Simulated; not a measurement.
Reactions of CH$_{4}$BrFGe, SMILES `[CH3][GeH]([F])[Br]`.

Program: an electronic-structure code. Geometries: PBE0-D4/def2-TZVP. ΔE: electronic, gas phase. CBS: MP2 limit from def2 TZ/QZ plus the TZ coupled-cluster correction, frozen cores. This one scheme is used for every species, atoms too. Functionals use def2-TZVPP. No spin–orbit coupling; open shells (•) take unrestricted orbitals. Spin–orbit coupling would lower the free atoms: a little for F. Bonds to Br, Ge are less sure, by a few kJ/mol each and by 10 to 20 or more in all where they break to atoms, as the def2 sets lack core-valence functions. Scalar relativity is left out up to krypton. Each species was taken in one conformer, which may not be the lowest.

| reaction | PBE0-D4 (eV) | CCSD(T)/CBS(def2) (eV) |
| --- | --- | --- |
| `[CH3][GeH]([F])[Br]` + `F[C](F)F`• → `[CH3][Ge]([F])[Br]`• + `FC(F)F` | -1.09 | -1.07 |
| `[CH3][GeH]([F])[Br]` + `C[NH][AlH][SH]` → `C[N](C)[AlH][SH]` + `[F][GeH2][Br]` | 0.78 | 0.84 |
| `[CH3][GeH]([F])[Br]` + `C#CF` → `C#[C][GeH]([CH3])[F]` + `FBr` | 1.94 | 1.76 |
| `[CH3][GeH]([F])[Br]` + `N=C=O` → `[CH3][GeH]([F])[N]=C=O` + HBr | 0.39 | 0.31 |
| `[CH3][GeH]([F])[Br]` + `CNC(C)C` → `[CH3][GeH]([CH3])[Br]` + `CNC(C)F` | 0.60 | 0.67 |
| `[CH3][GeH]([F])[Br]` → `[CH3][Ge]([F])[Br]`• + H• | 3.61 | 3.89 |
| `[CH3][GeH]([F])[Br]` + `OC1[SiH2]S1` → `[CH3][GeH2][Br]` + `O[C@@H]1S[Si@H]1F` | -0.68 | -0.71 |
| `[CH3][GeH]([F])[Br]` + `O[SiH2]N[SiH3]` → `[F][GeH2][Br]` + `C[SiH2]N[SiH2]O` | 0.00 | 0.05 |
| `[CH3][GeH]([F])[Br]` + `[CH3][GeH]([F])[GeH3]` → `[CH3][Ge]([F])([F])[Br]` + `[CH3][GeH2][GeH3]` | -0.11 | -0.11 |
| `[CH3][GeH]([F])[Br]` + F• → `[CH3][Ge]([F])[Br]`• + H–F | -2.29 | -2.28 |

Largest T1 diagnostic: 0.018, for `N=C=O`.

Wall-clock times of runs on species here (2 to 16 atoms): PBE0-D4/def2-TZVPP single point (25 runs), 0.15 to 16 s each on 2 to 4 threads, plus one NVIDIA H100 GPU for 2 of the runs; PBE0-D4/def2-TZVP vibrational analysis (19 runs), 1.2 s to 5.3 min each on 2 to 4 threads, plus one NVIDIA H100 GPU for one of the runs. They ran on various AMD EPYC and Arm Neoverse processors (where recorded). Some hosts and some GPUs were shared with other jobs. The program was a development build.
